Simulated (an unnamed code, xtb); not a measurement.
Two isomers of C3H8B2O

Structure a: `B[C@@H]1CO[C@H]1B`, a singlet. Structure b: `BC1(B)COC1`, a singlet. Both are isolated molecules in the gas phase, relaxed with B3LYP-D3(BJ)/def2-SVP; the shapes shown needn't be the lowest conformers.

a (Å):

```
atom    x (Å)    y (Å)    z (Å)
   C  -0.1065  -0.1149  -0.2097
   C   0.4608   0.6315   1.0095
   C  -1.0012   1.2472  -0.3374
   B  -1.3923  -0.9482  -0.0752
   B  -0.3085   1.5837  -1.6663
   O  -0.4757   1.7141   0.8999
   H  -1.9079  -1.0817   1.0059
   H  -1.9157  -1.3842  -1.0692
   H   0.5722  -0.3310  -1.0540
   H   0.3573   0.1004   1.9705
   H   1.5030   0.9747   0.8914
   H  -2.1031   1.1088  -0.3219
   H   0.7289   2.1932  -1.6659
   H  -0.7765   1.1273  -2.6780
```

b (Å):

```xyz
14

C    -0.6005    0.4688   -0.2348
C     0.5644    1.4438   -0.6110
C     0.5520   -0.5186    0.1415
B    -1.5450    0.9202    0.9173
B    -1.5493    0.0360   -1.3905
O     1.5293    0.4567   -0.2350
H    -1.9220    0.1240    1.7420
H    -1.9185    2.0657    0.9834
H    -1.9255    0.8451   -2.2030
H    -1.9270   -1.1072   -1.4719
H     0.6406    1.7205   -1.6780
H     0.6443    2.3624   -0.0021
H     0.6213   -1.4385   -0.4668
H     0.6251   -0.7952    1.2088
```

Quicker runs give these differences E(b) − E(a): GFN2-xTB −7.85 kJ/mol; HF/STO-3G −33.47 kJ/mol (at GFN2-xTB geometries); r2SCAN-D4/def2-SVP +2.78 kJ/mol (at GFN2-xTB geometries).

Estimate which is lower in electronic energy at CCSD(T)/def2-SVP + ΔMP2/def2-TZVPP, and by roughly how much.

Not settled: CCSD(T)/def2-SVP + ΔMP2/def2-TZVPP gives E(b) − E(a) = +4.35 kJ/mol, but this leans on the basis-set step: CCSD(T) alone gives −1.39 kJ/mol.

Level by level:

```csv
level,geometry,E(b) − E(a) (kJ/mol),departure from the last row (kJ/mol),"job, with rough time for the two"
GFN2-xTB,GFN2-xTB,−7.85,−12.21,optimisation
HF/STO-3G,GFN2-xTB,−33.47,−37.82,"single point, 0.48 s"
r2SCAN-D4/def2-SVP,GFN2-xTB,+2.78,−1.57,"single point, 3.6 s"
B3LYP-D3(BJ)/def2-SVP,B3LYP-D3(BJ)/def2-SVP,+1.34,−3.01,"optimisation, 44 s"
HF/def2-SVP,B3LYP-D3(BJ)/def2-SVP,−22.34,−26.69,part of the CCSD(T) run
MP2/def2-SVP,B3LYP-D3(BJ)/def2-SVP,+3.91,−0.44,part of the CCSD(T) run
CCSD(T)/def2-SVP,B3LYP-D3(BJ)/def2-SVP,−1.39,−5.74,single point
CCSD(T)/def2-SVP + ΔMP2/def2-TZVPP,B3LYP-D3(BJ)/def2-SVP,+4.35,,"single point, 41 s"
```

As drawn, both hold the same kinds of bond in the same numbers.

GFN2-xTB, HF/STO-3G, HF/def2-SVP put the two in the other order. B3LYP-D3(BJ)/def2-SVP, CCSD(T)/def2-SVP find them nearly level. The largest departure from CCSD(T)/def2-SVP + ΔMP2/def2-TZVPP is that of HF/STO-3G, 37.82 kJ/mol. The last row adds to CCSD(T) the change of the MP2 difference between the two basis sets, here +5.74 kJ/mol.

With thermal terms from frequencies at re-optimised GFN2-xTB minima (ideal gas, soft modes damped towards free rotors, one conformer each, 298.15 K, 1 atm): on the last row, ΔE + ΔZPE = +4.03, ΔH = +4.76, ΔG = +5.30 kJ/mol.

The correlated steps freeze 6 core orbitals. Mirror images aren't counted in ΔG. Programs: unnamed code, xtb 6.7.1; the last row on 2 threads of Intel(R) Xeon(R) 6975P-C (Granite Rapids) on a shared host.
